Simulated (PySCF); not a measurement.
BaF$_{2}$, triplet, at a generated linear geometry, not relaxed here (the ground-state molecule is bent) (a higher spin typed on purpose: for a closed-shell molecule this is an excited state) (core potentials on Ba).

The PySCF input:
```python
from pyscf import gto, scf, dft

mol = gto.Mole()
mol.atom = '''
    Ba   -0.000000   -0.000000   -0.000000
    F    -0.264400    1.573900   -1.383100
    F     0.264400   -1.573900    1.383100
'''
mol.basis = 'def2-svp'
mol.ecp = {'Ba': 'def2-svp'}
mol.charge = 0
mol.spin = 2
mol.verbose = 4
mol.build()

mf = dft.UKS(mol)
mf.xc = 'pbe'
mf.kernel()
```

Task: What does this run give for the number of basis functions, <S^2>, Mulliken (on the basis functions themselves) charges in atom order?

Result: 
* **number of basis functions**: 51
* **<S^2>**: 2.002
* **Mulliken (on the basis functions themselves) charges in atom order**: Ba1 0.51, F2 -0.25, F3 -0.25

These values belong to the state on which the SCF converged, which isn't shown to be the lowest.
